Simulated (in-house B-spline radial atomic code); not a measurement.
Two electrons outside the [Xe] 4f14 5d10 6s2 6p6 core: Ra

Computed with a B-spline radial code for spherical atoms: configuration interaction (CI) of the two valence electrons in the field of the frozen Dirac-Fock core, alone and with many-body perturbation theory for the core (screened one- and two-electron correlation potentials), Breit and QED terms; no-pair Dirac Hamiltonian, finite nucleus. Labels give the configuration (outer n counted up each series) and the leading LS term, or the jj pair where no LS term holds 70 %.

The lowest nd levels tend to come out too strongly bound in this method, by some 0.05 to 0.2 eV for each d electron where measurements exist, which shifts their lines and rates.

Command:
```bash
python run_mb.py task.json out
```
Settings (nuclear radius in fm, box in bohr, cutoff in hartree):
```
basis_form          3
Z                   88
core_configuration  [Xe] 4f14 5d10 6s2 6p6
rms_radius          5.7211
mass_number         226
speed_of_light      137.036
box_radius          45.0
lmax                6
intervals           67
virtual_cutoff      15488.0
```

Time taken, with all properties: 4 min on 1 thread of Arm Neoverse N1, on a shared host.

Excitation energies (cm⁻¹):

| level | purity of the LS term | CI alone | CI + MBPT + Breit + QED | Landé g of the LS mixture | measured (NIST) |
| --- | --- | --- | --- | --- | --- |
| 7s2 1S0 | 0.999 | 0 | 0 | - | 0 |
| 7s7p 3P°0 | 1.0 | 10385 | 13225 | - | 13078 |
| 6d7s 3D1 | 1.0 | 15160 | 13320 | 0.50 | 13716 |
| 6d7s 3D2 | 0.964 | 15217 | 13595 | 1.16 | 13994 |
| 7s7p 3P°1 | 0.952 | 11244 | 14155 | 1.48 | 13999 |
| 6d7s 3D3 | 1.0 | ? | ? | ? | ? |
| 6d7s 1D2 | 0.963 | 16694 | 16721 | 1.01 | 17081 |
| 7s7p 3P°2 | 1.0 | 13478 | 16889 | 1.50 | 16689 |
| 7s7p 1P°1 | 0.947 | 18685 | 20877 | 1.02 | 20716 |
| 7s8s 3S1 | 0.998 | 24040 | 27034 | 2.00 | 26754 |
| 6d7p 3F°2 | 0.785 | ? | ? | ? | ? |
| 7s8s 1S0 | 0.956 | 25385 | 28110 | - | - |

(1) Where does 6d7p 3F°2 lie?

(2) Where does 6d7s 3D3 lie?

(3) What is the first ionisation energy?

Some electric-dipole lines (reduced elements in atomic units, length form; vacuum wavelengths from the computed energies):

```tsv
upper	lower	D bare (size)	D with core polarisation (size)	λ (nm)	A (s⁻¹)
6d7s 3D1	7s7p 3P°0	3.2	2.91	104430	5
7s7p 3P°1	7s2 1S0	1.28	1.15	706.44	2.5e+06
7s7p 3P°1	6d7s 3D1	2.76	2.52	11973	2.5e+03
7s7p 3P°2	6d7s 3D1	0.735	0.678	2802.5	8.5e+03
7s7p 1P°1	7s2 1S0	5.9	5.43	478.99	1.8e+08
7s7p 1P°1	6d7s 3D1	0.416	0.402	1323.3	4.7e+04
7s8s 3S1	7s7p 3P°0	2.17	2.2	724.15	8.6e+06
```

Weak lines are less accurate than strong ones.

## Answers

(1) 26316 cm⁻¹ in CI alone and 27742 cm⁻¹ with all corrections; g = 0.74; measured 28038 cm⁻¹.

(2) 15401 cm⁻¹ in CI alone and 14329 cm⁻¹ with all corrections; g = 1.33; measured 14707 cm⁻¹.

(3) 5.3074 eV to the 7s1/2 state of the next ion (4.8894 eV from CI alone). NIST lists 5.2784239 ± 2.5e-06 eV (measured).
